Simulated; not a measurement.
The numbers below are computed, except where a source is named.
Species: Rb XXIV. Configuration: [Ne] 3s2 3p2. Code: a radial shooting solver on a logarithmic mesh with Libxc functionals. Model: Dirac Kohn-Sham, BLYP, spin-unpolarised, spherical densities, point nucleus; open shells are shared between the two j in proportion to 2j + 1.

Spin-orbit splittings of the eigenvalues, e(l+1/2) - e(l-1/2), with zeta = 2 splitting/(2l+1) and mean radii in bohr:

shell,occ.,splitting (eV),zeta (eV),<r> j=l-1/2,<r> j=l+1/2
2p,6,62.37,41.58,0.1500,0.1539
3p,2,14.20,9.469,0.4234,0.4294
3d,0,3.072,1.229,0.3822,0.3840
4p,0,5.081,3.388,0.8416,0.8500
4f,0,0.3870,0.1106,0.7316,0.7327

Timing: the run behind this needed 0.08 s on one thread (processor not recorded).
